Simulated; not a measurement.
Two isomers of C2H7NSi: A = `C[SiH]1CN1`, B = `CC1N[SiH2]1`.

Gas-phase electronic energies from the program, PBE0-D4/def2-TZVP geometries. CCSD(T)/CBS adds triple-zeta CCSD(T) − MP2 to the extrapolated MP2 energy (def2 sets, frozen cores). Functionals use def2-TZVPP. B3LYP here is the variant with VWN-RPA as its local correlation; programs differ in this.

A:

Z-matrix (Å, degrees):
```
C
Si 1 1.860
H 1 1.093 2 111.0
H 1 1.092 2 110.6 3 120.4
H 1 1.093 2 110.7 3 -119.5
C 2 1.828 1 120.1 3 -141.5
N 2 1.720 1 122.2 3 -82.5
H 2 1.481 1 112.8 3 61.8
H 6 1.087 2 124.8 1 -150.7
H 6 1.090 2 117.2 1 1.3
H 7 1.009 2 126.3 1 3.6
```

B:

Z-matrix (Å, degrees):
```
C
C 1 1.504
H 1 1.092 2 111.0
H 1 1.095 2 110.9 3 119.5
H 1 1.093 2 110.8 3 -120.4
N 2 1.495 1 115.4 3 -46.5
Si 2 1.836 1 126.8 3 25.7
H 2 1.093 1 113.5 3 178.1
H 6 1.010 2 116.3 1 -121.2
H 7 1.482 2 118.7 1 151.4
H 7 1.479 2 124.3 1 -4.5
```

(1) Which isomer does CCSD(T)/CBS put lower? Give the gap. (An estimate is asked.)

(2) Give E(B) − E(A) in kJ/mol with BLYP-D4, B2PLYP, ωB97M-V, PBE0-D4, CCSD/def2-TZVPP, B3LYP, PBE-D4. (Best estimate.)

(3) Does the order hold for the free energy at 298.15 K (harmonic terms from PBE0-D4)? (An estimate is asked.)

Largest T1 diagnostic: 0.012.

Answers

(1) The calculation gave: A, by 36.9 kJ/mol.

(2) The calculation gave: BLYP-D4 35.0, B2PLYP 37.2, ωB97M-V 39.8, PBE0-D4 37.9, CCSD/def2-TZVPP 36.4, B3LYP 37.6, PBE-D4 36.3. None reverses the order clearly.

(3) The program gave: Yes: G(B) − G(A) = +36.3 kJ/mol.

Leaving LDA and LC-ωPBE aside and taking each functional with its dispersion term where it has one, the values, not all of them listed here, spread over 5.4 kJ/mol, from revPBE-D4 to r2SCAN0-D4. LDA lies −3.4 kJ/mol from PBE without D4. At CCSD(T), def2-SVP lies −17.8 kJ/mol from the extrapolated value and def2-TZVPP −1.1 kJ/mol.

Wall times of runs on species here (11 atoms): BLYP-D4/def2-TZVPP single point (2 runs), 2.5 to 3.1 s each; LC-wPBE/def2-TZVPP single point (2 runs), 3 to 3.6 s each; PBE0-D4/def2-TZVPP single point (2 runs), 3.3 to 4.2 s each; B97M-V/def2-TZVPP single point (2 runs), 11 to 15 s each; PBE0-D4/def2-TZVP relaxation (2 runs), 30 to 34 s each; CCSD(T)/def2-TZVPP single point (2 runs), 6.5 to 8 min each. They ran on 2 threads of Arm Neoverse V1 or Arm Neoverse V2. The hosts were shared, so the times are rough. The program was a development build.
